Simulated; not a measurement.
Removal energies from the seaborgium ion Sg7+, [Rn] 5f13, by Delta-SCF beside the eigenvalue of the level emptied. Calculated with a radial shooting solver on a logarithmic mesh with Libxc functionals: scalar-relativistic Kohn-Sham, r2SCAN, spin-polarised, spherical densities, finite nucleus; meta-GGA in the generalised Kohn-Sham scheme; Fermi nuclear charge, rms radius of each element as measured or else 0.836 A^(1/3) + 0.57 fm. Open shells are filled with parallel spins first.

\begin{tabular}{lrrr}
removed from & final configuration & Delta-SCF (eV) & -eigenvalue (eV) \\ \hline
5f & [Rn] 5f12 & 132.09 & 120.99 \\
6p & [Hg] 5f13 6p5 & 134.40 & 126.53 \\
6s & [Xe] 4f14 5d10 5f13 6s1 6p6 & 190.07 & 181.01 \\
5d & [Xe] 4f14 5d9 5f13 6s2 6p6 & 301.39 & 289.28 \\
\end{tabular}

Cost: 5 timed runs behind this took 0.28 to 0.29 s of wall time each (median 0.29 s), on one thread (processor not recorded).
